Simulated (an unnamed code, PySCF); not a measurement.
PySCF was given this input:
```python
from pyscf import gto, scf, cc

mol = gto.Mole()
mol.atom = '''
    O     0.699419   -0.352857    0.015692
    O    -0.551087    0.393866   -0.018706
    H    -1.186652   -0.328075    0.024114
'''
mol.basis = '6-311g**'
mol.charge = -1
mol.spin = 0
mol.verbose = 4
mol.build()

mf = scf.RHF(mol)
mf.kernel()

mycc = cc.CCSD(mf, frozen=2)
mycc.kernel()
et = mycc.ccsd_t()
print('E(CCSD(T)) = %.10f' % (mycc.e_tot + et))
```

Task: Convert this to an input for the unnamed code.

Result: This is not unique; one that fits is 
Unnamed-code input:
```yaml
crystal:
  periodic: [false, false, false]
  atoms:
    - {symbol: O, position_ang: [0.69941865, -0.35285691, 0.01569218]}
    - {symbol: O, position_ang: [-0.55108711, 0.39386625, -0.01870648]}
    - {symbol: H, position_ang: [-1.18665229, -0.32807469, 0.02411448]}
basis:
  gaussian:
    orbitals: 6-311G__.json
total_charge: -1
magnetization: {spin_polarized: false}
correlation: {method: ccsd_t, electrons: outside_noble_gas}
accuracy: high
```
The basis file holds 6-311G** in the JSON format of the Basis Set Exchange.

Both were run: PySCF gave -150.601240 Eh and the unnamed code -150.601240 Eh, 0.000 mEh apart.
